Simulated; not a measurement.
Ba VII, configuration [Kr] 4d10 5s2 5p2 (the NIST ground configuration). Calculated with a radial shooting solver on a logarithmic mesh with Libxc functionals: scalar-relativistic Kohn-Sham, PBE, spin-polarised, spherical densities, finite nucleus; open shells are filled with parallel spins first (spin-orbit coupling, left out, can overturn this in heavy ions); Fermi nuclear charge, rms radius 4.8378 fm.

Radial electron density D(r) = 4 pi r^2 rho(r):

| r (bohr) | D(r) (e/bohr) | spin D(r) |
|---|---|---|
| 0.001787 | 6.382 | -0.0000520 |
| 0.002048 | 7.944 | -0.0000620 |
| 0.002365 | 9.970 | -0.0000730 |
| 0.002709 | 12.29 | -0.0000825 |
| 0.003104 | 15.07 | -0.0000891 |
| 0.003556 | 18.36 | -0.0000889 |
| 0.004074 | 22.20 | -0.0000756 |
| 0.004705 | 26.90 | -0.0000358 |
| 0.00539 | 31.93 | 0.0000436 |
| 0.006176 | 37.48 | 0.000190 |
| 0.007075 | 43.44 | 0.000444 |
| 0.008171 | 50.00 | 0.000898 |
| 0.009362 | 56.15 | 0.00160 |
| 0.01073 | 61.91 | 0.00269 |
| 0.01229 | 66.88 | 0.00435 |
| 0.01408 | 70.65 | 0.00683 |
| 0.01626 | 72.93 | 0.0107 |
| 0.01863 | 73.27 | 0.0159 |
| 0.02134 | 71.95 | 0.0230 |
| 0.02445 | 69.42 | 0.0324 |
| 0.02824 | 66.38 | 0.0449 |
| 0.03235 | 64.38 | 0.0589 |
| 0.03706 | 64.47 | 0.0740 |
| 0.04246 | 67.51 | 0.0881 |
| 0.04865 | 73.58 | 0.0984 |
| 0.05618 | 82.15 | 0.101 |
| 0.06437 | 90.06 | 0.0915 |
| 0.07375 | 95.09 | 0.0696 |
| 0.08449 | 95.16 | 0.0384 |
| 0.09758 | 89.44 | 0.00600 |
| 0.1118 | 80.72 | -0.00857 |
| 0.1281 | 72.72 | 0.00741 |
| 0.1467 | 69.30 | 0.0589 |
| 0.1681 | 71.83 | 0.132 |
| 0.1942 | 78.15 | 0.195 |
| 0.2224 | 81.79 | 0.200 |
| 0.2548 | 77.97 | 0.138 |
| 0.292 | 65.69 | 0.0444 |
| 0.3372 | 48.18 | -0.00235 |
| 0.3863 | 34.48 | 0.0736 |
| 0.4426 | 28.29 | 0.255 |
| 0.5071 | 29.08 | 0.429 |
| 0.5809 | 32.15 | 0.452 |
| 0.6709 | 32.41 | 0.265 |
| 0.7686 | 28.07 | 0.0306 |
| 0.8806 | 21.05 | -0.0168 |
| 1.009 | 14.25 | 0.276 |
| 1.165 | 9.196 | 0.881 |
| 1.335 | 6.455 | 1.46 |
| 1.529 | 4.767 | 1.74 |
| 1.752 | 3.372 | 1.59 |
| 2.007 | 2.083 | 1.15 |
| 2.318 | 1.014 | 0.622 |
| 2.656 | 0.4081 | 0.272 |
| 3.043 | 0.1274 | 0.0916 |
| 3.486 | 0.02973 | 0.0229 |
| 4.026 | 0.004431 | 0.00362 |
| 4.613 | 0.0004999 | 0.000430 |

D(r) has 4 maxima, at r = 0.0179, 0.0793, 0.224, 0.629 bohr, and minima at 0.0345, 0.148, 0.461 bohr, inside which lie 1.97, 11.18, 28.91 electrons.

Timing: the run behind this took 0.24 s of wall time on one thread (processor not recorded).
